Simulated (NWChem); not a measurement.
```csv
,SMILES,formula,geometry optimised at
A,[Mg]([Cl])[GeH3],MgGeH3Cl,PBE0/def2-SVP
B,[GeH3][Zn][SH],ZnGeH4S,PBE0/def2-SVP
C,[Cl][Be][GeH3],BeGeH3Cl,PBE0/def2-SVP
D,[Se](Cl)[GeH3],GeH3SeCl,PBE0/def2-SVP
```

Question: Rank by vertical ionisation energy (ΔSCF), lowest first, as NWChem gives it at PBE0/def2-SVP. Flexible species stand in one conformer each, which need not be the lowest.

Answer: D (9.02 eV), B (9.36 eV), A (9.62 eV), C (10.59 eV)
